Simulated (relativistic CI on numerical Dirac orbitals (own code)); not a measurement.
## Ions with 12 electrons, Hf⁶⁰⁺ to Pa⁷⁹⁺

Method of calculation: Dirac-Coulomb-Breit CI, KLI orbitals optimised for each configuration, model QED, unscaled Slater integrals (own radial code, finite nucleus).

Configurations in the expansion (outside the closed core [Ne]): 3s², 3s3p, 3p², 3s3d, 3d², 3p3d, 3p4s. Levels of other configurations are missing.

Energies above each ion's lowest level, in eV. Levels are followed by their leading LS label, which can pass from one level to another where the coupling changes.

```csv
Ion,3s² ¹S0,3s3p ³P°0,3s3p ³P°1,3p² ³P0,3s3p ³P°2,3s3p ¹P°1,3p² ¹D2
Hf⁶⁰⁺,0,133.33,148.52,319.57,457.3,493.98,627.85
Ta⁶¹⁺,0,136.3,151.84,326.54,482.16,519.44,656.3
W⁶²⁺,0,139.32,155.21,333.59,508.27,546.15,686.02
Re⁶³⁺,0,142.4,158.62,340.76,535.68,574.17,717.1
Os⁶⁴⁺,0,145.5,162.07,348,564.43,603.54,749.54
Ir⁶⁵⁺,0,148.68,165.59,355.38,594.63,634.36,783.49
Pt⁶⁶⁺,0,151.89,169.14,362.85,626.31,666.66,818.94
Au⁶⁷⁺,0,155.16,172.76,370.43,659.54,700.53,856
Hg⁶⁸⁺,0,158.47,176.41,378.11,694.39,736.01,894.7
Tl⁶⁹⁺,0,161.84,180.13,385.92,730.94,773.2,935.15
Pb⁷⁰⁺,0,165.26,183.89,393.82,769.26,812.16,977.39
Bi⁷¹⁺,0,168.73,187.7,401.84,809.43,852.98,1021.5
At⁷³⁺,0,175.85,195.51,418.26,895.69,940.54,1115.8
Rn⁷⁴⁺,0,179.33,199.34,426.33,941.77,987.29,1165.9
Fr⁷⁵⁺,0,183.01,203.38,434.81,990.23,1036.4,1218.5
Ra⁷⁶⁺,0,186.72,207.43,443.35,1041,1087.8,1273.3
Ac⁷⁷⁺,0,190.58,211.64,452.21,1094.2,1141.7,1330.8
Th⁷⁸⁺,0,194.24,215.65,460.67,1149.8,1197.9,1390.4
Pa⁷⁹⁺,0,198.27,220.03,469.88,1208.3,1257.1,1453.2
```

The lowest level keeps the configuration 3s² and J = 0 throughout.

Between Z = 88 and 91 the energy of 3s3p ³P°0 follows a local power law Z^1.8. For orientation: electrostatic splittings inside a shell grow about linearly with the screened charge, excitations that change n as its square, and fine structure as its fourth power; written in Z itself the exponents are larger, since the screened charge grows faster in proportion.

Timing: 19 timed runs behind this took 0.27 to 0.35 s of wall time each (median 0.3 s), on one thread (processor not recorded).
